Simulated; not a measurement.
One change: `F[CH2][Al]1[CH2][CH2]1` becomes `N=[CH][Al]1[CH2][CH2]1`.

PBE0-D4/def2-TZVP geometries, multiplicity 1. Each molecule was computed in one conformer, which needn't be the lowest. `F[CH2][Al]1[CH2][CH2]1` holds a close contact that its SMILES doesn't draw: Al···F 2.09 Å.

```tsv
property	`F[CH2][Al]1[CH2][CH2]1`
HOMO energy (B3LYP/def2-TZVPP) / eV	-5.50
size of the dipole moment (B3LYP/def2-TZVPP) / D	2.52
LUMO energy (PBE0/def2-TZVPP) / eV	-0.44
HOMO–LUMO gap (ωB97M-V/def2-TZVPP) / eV	8.97
HOMO energy (PBE/def2-TZVPP) / eV	-4.57
zero-point energy (PBE0-D4/def2-TZVP) / kJ/mol	210.1
```

(1) Give the same properties after the change, and the shifts. (An estimate is asked.)

Answers

(1) The program gave:
```tsv
property	`N=[CH][Al]1[CH2][CH2]1`	shift
HOMO energy (B3LYP/def2-TZVPP) / eV	-5.80	-0.30
size of the dipole moment (B3LYP/def2-TZVPP) / D	0.79	-1.73
LUMO energy (PBE0/def2-TZVPP) / eV	-2.02	-1.58
HOMO–LUMO gap (ωB97M-V/def2-TZVPP) / eV	8.03	-0.94
HOMO energy (PBE/def2-TZVPP) / eV	-4.86	-0.29
zero-point energy (PBE0-D4/def2-TZVP) / kJ/mol	216.0	5.9
```

With PBE0 the HOMO falls by 0.30 eV and the LUMO falls by 1.58 eV, so the gap narrows by about 1.28 eV. PBE moves the HOMO by -0.29 eV and ωB97M-V by -0.30 eV. Dipoles are sizes alone; their direction can turn.

Positive LUMOs are unbound, so they and the gaps depend on the basis.

B3LYP here is the variant with VWN-RPA as its local correlation; programs differ in this.

Wall-clock times of runs on species here (11 atoms): PBE0-D4/def2-TZVPP single point (2 runs), 1.9 to 2.5 s each; B97M-V/def2-TZVPP single point (2 runs), 4.5 s each; PBE0-D4/def2-TZVP relaxation (2 runs), 24 to 33 s each; PBE0-D4/def2-TZVP vibrational analysis (2 runs), 1.7 to 1.9 min each. They ran on 4 threads of Arm Neoverse V1 or Intel Xeon Platinum 8488C (where recorded). Some hosts were shared, so the times are rough. The program was a development build.
